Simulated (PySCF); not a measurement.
Isomers of C7H6BFO2, from PBE0-D3(BJ)/def2-SVP geometry optimisation, gas phase in PySCF 2.14.0. One conformer each, no zero-point energy, no frequencies.

Problem. Which is lower in electronic energy at this level?
A. `[OH:1][B:2]1[O:3][CH2:4][c:5]2[cH:6][cH:7][cH:8][c:9]([F:10])[c:11]21` with H–O1–B2–O3 180°: A = 1650, B = 1149, C = 680.4 MHz, dipole 3.00 D
B. `Cc1cccc2c1OB(F)O2`: A = 2090, B = 943.2, C = 652.6 MHz, dipole 2.20 D

Solution. B. That is `Cc1cccc2c1OB(F)O2`, 32.0 kcal/mol below the other.

```csv
SMILES,mapped SMILES,E (Eh),relative (kcal/mol),relative (kJ/mol),dipole (D)
Cc1cccc2c1OB(F)O2,[CH3:1][c:2]1[cH:3][cH:4][cH:5][c:6]2[c:7]1[O:8][B:9]([F:10])[O:11]2,-544.67782,0.0,0.0,2.20
OB1OCc2cccc(F)c21,[OH:1][B:2]1[O:3][CH2:4][c:5]2[cH:6][cH:7][cH:8][c:9]([F:10])[c:11]21,-544.62684,32.0,133.9,3.00
```

As drawn, the lower has a B–F bond, which the higher lacks; the higher has an O–H bond, which the lower lacks.

Run times: of two timed runs behind this (PBE0-D3(BJ)/def2-SVP geometry optimisation; inputs of 17 atoms), the shorter took 1.9 min of wall time and the longer 2.7 min, on 1 to 2 threads of Intel Xeon Platinum 8488C (where recorded). Some hosts were shared with other jobs.
